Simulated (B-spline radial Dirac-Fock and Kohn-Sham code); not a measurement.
## Bh³⁷⁺: scattering cross sections and density moments

System: Bh³⁷⁺ in the configuration [Xe] 4f14 5d2 (predicted ground configuration).

Calculated with a radial finite-basis atomic code, using relativistic Hartree-Fock (Dirac-Fock) wave functions, averaged over the configuration.

- Sum of ⟨r⟩: 16.27 bohr
- Sum of ⟨r²⟩: 5.988 bohr²
- Sum of ⟨1/r⟩: 1011.9 per bohr
- Langevin diamagnetic susceptibility: -4.74 × 10⁻⁶ cm³/mol
- Lamb shielding (α²/3)Σ⟨1/r⟩: 17960 ppm

Coherent scattering is the Thomson cross section weighted by f₀², without anomalous dispersion; incoherent scattering is Klein-Nishina weighted by S. The Lamb formula is the non-relativistic shielding expression. Electron correlation is left out. A dash stands where the photon energy is too low for the impulse approximation behind that column.

| hν (keV) | coherent (b) | incoherent (b) | incoherent per electron (b) |
| --- | --- | --- | --- |
| 1 | 3246 | – | – |
| 2 | 3207 | – | – |
| 10 | 2324 | 5.088 | 0.0727 |
| 17.4793 | 1515 | 9.883 | 0.141 |
| 30 | 820.1 | 15.46 | 0.221 |
| 50 | 411.5 | 20.75 | 0.296 |
| 100 | 140.9 | 24.97 | 0.357 |
| 1000 | 2.309 | 14.45 | 0.206 |

Incoherent scattering overtakes coherent scattering between 100 and 1000 keV.
